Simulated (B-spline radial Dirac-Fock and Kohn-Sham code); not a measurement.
Photoemission from Cm at 1410 eV, detector at θ = 54.7°, φ = 180°

System: the Cm atom, 1s2 2s2 2p6 3s2 3p6 3d10 4s2 4p6 4d10 4f14 5s2 5p6 5d10 5f7 6s2 6p6 6d1 7s2. These are calculated numbers from a radial finite-basis atomic code; the model is Dirac-Hartree-Slater photoionisation with a Latter tail; cross sections with all multipoles, angular parameters from the dipole term and its interference with E2. Thresholds are tabulated edges, those marked * orbital energies of the model. For linearly polarised light dσ/dΩ = σ/(4π) [1 + β P₂(cos θ) + (δ + γ cos²θ) sin θ cos φ], with θ from the polarisation vector and φ the angle between the beam and the projection of the electron momentum on the plane normal to the polarisation. The dipole factor is 1 + βP₂ and the non-dipole term is the rest of the bracket. Open shells are filled statistically over j.

The run's input, task.json:

```json
{"items": [{
  "Z": 96,
  "q": 0,
  "cfg": [[1, 0, 2], [2, 0, 2], [2, 1, 6], [3, 0, 2], [3, 1, 6], [3, 2, 10], [4, 0, 2], [4, 1, 6], [4, 2, 10], [4, 3, 14], [5, 0, 2], [5, 1, 6], [5, 2, 10], [5, 3, 7], [6, 0, 2], [6, 1, 6], [6, 2, 1], [7, 0, 2]],
  "A": 247,
  "rrms": 5.8153,
  "do": "xps",
  "hv": [57.0, 80, 100, 102.0, 197.0, 198.0, 300, 326.0, 400, 485.0, 489.0, 600, 618.0, 793.0, 849.0, 905.0, 1130.0, 1190.0, 1410.0, 1486.9, 2040.0, 2230.0, 2690.0, 6000, 6050.0, 6860.0, 8840.0, 10800.0, 12000],
  "edges": {"K": 128241.0, "L1": 24526.0, "L2": 23651.0, "L3": 18970.0, "M1": 6337.0, "M2": 5937.0, "M3": 4838.0, "M4": 4224.0, "M5": 4009.0, "N1": 1684.0, "N2": 1498.0, "N3": 1207.0, "N4": 916.0, "N5": 862.0, "N6": 484.0, "N7": 470.0, "O1": 383.0, "O2": 313.0, "O3": 229.0, "O4": 124.0, "O5": 110.0}
}]}
```

Run with: `python xray2_run.py task.json out`

```tsv
subshell	threshold (eV)	σ (kb)	β	γ	δ	dipole factor	non-dipole term	dσ/dΩ (kb/sr)
4p3/2	1207.0	122	0.21	0.01	0.171	1.000	-0.142	8.30
4d3/2	916.0	170	0.27	0.16	0.131	1.000	-0.151	11.5
4d5/2	862.0	266	0.67	0.24	0.086	1.001	-0.135	18.3
4f5/2	484.0	411	0.83	-0.02	0.038	1.001	-0.025	31.9
4f7/2	470.0	525	0.86	-0.02	0.040	1.001	-0.027	40.7
5s	383.0	11.5	1.48	0.72	0.003	1.001	-0.197	0.735
5p1/2	313.0	9.74	1.16	0.69	0.004	1.001	-0.192	0.627
5p3/2	229.0	37.3	1.17	0.36	0.009	1.001	-0.104	2.66
5d3/2	124.0	40.7	0.94	0.13	0.002	1.001	-0.037	3.12
5d5/2	110.0	60.4	1.23	0.08	0.002	1.001	-0.024	4.70
5f5/2	12.74*	18.9	1.04	0.03	0.038	1.001	-0.041	1.44
5f7/2	11.16*	23.6	1.06	0.04	0.040	1.001	-0.044	1.80
6s	60.11*	2.69	1.53	0.65	0.001	1.001	-0.178	0.176
6p1/2	39.05*	1.97	1.30	0.65	-0.009	1.001	-0.169	0.131
6p3/2	26.36*	6.27	1.25	0.33	0.000	1.001	-0.090	0.455
6d3/2	4.19*	0.269	1.01	0.11	-0.002	1.001	-0.028	0.0208
6d5/2	3.50*	0.345	1.28	0.07	0.000	1.001	-0.017	0.0270
7s	5.92*	0.257	1.54	0.64	0.001	1.001	-0.176	0.0169
```
